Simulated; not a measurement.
A geometry optimisation was started from the structure below. Ethylmethylamine (intended: SMILES CCNC), positions of C1 and N3 exchanged.

```xyz
13

C      0.5046     0.6137     0.0900
C     -0.4490    -0.4487    -0.1744
N     -1.8491    -0.0224     0.2431
C      1.8616     0.2563    -0.2606
H     -2.1268     0.8910    -0.2761
H     -2.5676    -0.8008     0.0020
H     -1.8872     0.1655     1.3146
H     -0.1771    -1.3905     0.3389
H     -0.4271    -0.6428    -1.2522
H      0.4609     0.8638     1.0752
H      2.5234     1.0850    -0.0146
H      1.9089     0.0814    -1.3360
H      2.2246    -0.6515     0.2499
```
Charge 0, spin multiplicity 1.

Q: What does the optimisation end at, by B3LYP (VWN5)-D3(BJ)/def2-TZVP, restricted?

A: After 60 energy evaluations the energy has fallen by 83.2 kcal/mol and it ends as a complex of C3H6 + H3N (closest contact C1···H5 2.7 Å), SMILES C=CC.N. Against the start: No longer counted as bonds: C2–N3 (1.52 → 3.73 Å). The end point (C1): minimum of the loosely bound pieces.

Final geometry:
```xyz
13

C      0.9651    -0.4216     0.5939
C      0.4913    -1.6249     0.2926
N     -2.4416     0.6308    -0.1780
C      1.3582     0.6242    -0.4009
H     -1.6517     0.0472     0.0782
H     -2.1604     1.1867    -0.9777
H     -2.6095     1.2703     0.5906
H      0.2211    -2.3380     1.0611
H      0.3571    -1.9403    -0.7366
H      1.0812    -0.1518     1.6408
H      0.7639     1.5328    -0.2651
H      1.2194     0.2737    -1.4249
H      2.4061     0.9110    -0.2742
```

Another start of this set ends 5.90 kcal/mol lower at this level (the intended structure, SMILES CCNC; C1). Distances between the pieces and their soft modes are only loosely converged. Bonds are judged by distance (1.2 times the sum of covalent radii, 1.32 for bridging hydrogen, 1.5 where pieces are held stiffly; atoms across a flat four-ring of two O, N, S or halogen bridges, and doubly bridged s-block atoms, are not joined).
